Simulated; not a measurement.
Calculated with an electronic-structure code (gas phase, PBE0-D4/def2-TZVP geometries, no zero-point term in ΔE). CCSD(T)/CBS is the MP2 limit (def2-TZVPP, def2-QZVPP) plus CCSD(T) − MP2 in def2-TZVPP, frozen cores. This one scheme is used for every species. DFT in def2-TZVPP. For Ga outer-core shells are correlated without core-valence functions, which leaves a few kJ/mol of doubt a bond. Scalar relativity is left out up to krypton. Each species was taken in one conformer, which may not be the lowest.

Consider the ligand exchange at the Si–O bond: `C[SiH](O)[GaH2]` + NH₃ → `C[SiH](N)[GaH2]` + H₂O.

```tsv
level	ΔE (kJ/mol)	difference from CCSD(T)/CBS
revPBE-D4	34.2	-3.2
B97M-V	43.6	6.2
ωB97M-V	40.4	3.0
PBE	38.4	1.0
r2SCAN0	40.3	2.9
MP2/def2-SVP	37.9	0.5
SCS-MP2/def2-TZVPP	41.7	4.3
CCSD(T)/def2-TZVPP	39.8	2.4
SCS-MP2/def2-QZVPP	40.3	2.9
HF/CBS(def2)	49.2	11.8
CCSD(T)/CBS	37.4	0
```

Largest T1 diagnostic among the species: 0.012.

Leaving LDA and LC-ωPBE aside and taking each functional with its dispersion term where it has one, the values spread over 9.4 kJ/mol, from revPBE-D4 to B97M-V. LDA lies −4.0 kJ/mol from PBE without D4. The D4 term adds −3.7 kJ/mol with B3LYP and −2.0 kJ/mol with PBE0; it sums over pairs of atoms, weighted by their polarisabilities, and B3LYP, whose exchange is more repulsive, gets the larger term. In def2-TZVPP, CCSD(T) changes the Hartree–Fock value by −9.4 kJ/mol (the triples alone add −1.0 kJ/mol) and MP2 changes it by −10.4 kJ/mol.

B3LYP here is the variant with VWN-RPA as its local correlation; programs differ in this.

CCSD(T)/CBS has its own doubt, a few kJ/mol and more with outer-core shells, so smaller differences from it don't rank the levels.

Wall times of runs on species here (3 to 12 atoms): revPBE-D4/def2-TZVPP single point (4 runs), 0.2 to 3.7 s each; CCSD(T)/def2-SVP single point (4 runs), 0.15 to 13 s each; wB97M-V/def2-TZVPP single point (4 runs), 0.55 to 26 s each; CCSD(T)/def2-TZVPP single point (4 runs), 0.3 s to 12 min each. They ran on 2 to 4 threads of AMD EPYC 7R13 or Arm Neoverse V1 (where recorded). Some hosts were shared with other jobs. The program was a development build.
